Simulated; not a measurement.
Species: the niobium ion Nb5+. Configuration: [Ar] 3d10 4p6 5p2 (not the ground configuration).

Method: Dirac Kohn-Sham, PBE, spin-unpolarised, spherical densities, finite nucleus; open shells fill j = l - 1/2 first; Fermi nuclear charge, rms radius 4.324 fm; computed with a radial shooting solver on a logarithmic mesh with Libxc functionals.

Energy parts (eV):
part                       energy
total                 -103645.341
kinetic                107292.051
electron-nucleus      -247342.707
Hartree                 39559.808
exchange-correlation    -3154.494

Orbitals (lengths in bohr, moments of r in powers of bohr; <r^-3> diverges for s and p1/2; r(90%) holds 90 % of the orbital's charge):
orbital	occ.	eigenvalue (eV)	r(90%)	<1/r>	<r^-3>	<r^4>	small-component weight
1s1/2	2	-18887.43	0.0646	42.40	-	7.987e-06	2.23e-02
2s1/2	2	-2717.052	0.244	9.626	-	0.001490	4.56e-03
2p1/2	2	-2500.727	0.220	9.601	-	0.0009946	4.56e-03
2p3/2	4	-2404.939	0.226	9.164	2211	0.001108	4.42e-03
3s1/2	2	-524.8024	0.654	3.281	-	0.07795	1.20e-03
3p1/2	2	-443.3541	0.662	3.179	-	0.08138	1.15e-03
3p3/2	4	-427.7644	0.677	3.074	364.4	0.08900	1.11e-03
3d3/2	4	-284.0798	0.686	2.883	52.61	0.09478	1.00e-03
3d5/2	6	-281.1646	0.691	2.856	50.28	0.09754	9.89e-04
4p1/2	2	-110.3305	1.69	1.160	-	3.528	2.66e-04
4p3/2	4	-107.6905	1.72	1.134	62.16	3.791	2.59e-04
5p1/2	2	-44.1785	3.57	0.5264	-	71.27	8.33e-05
5p3/2	0	-43.5189	3.62	0.5180	15.60	75.10	8.17e-05

The highest occupied level is 5p1/2 at -44.179 eV. The electron density at the nucleus is 8.227e+04 e/bohr^3.

Cost: the calculation behind this took 0.11 s of wall time on one thread (processor not recorded).
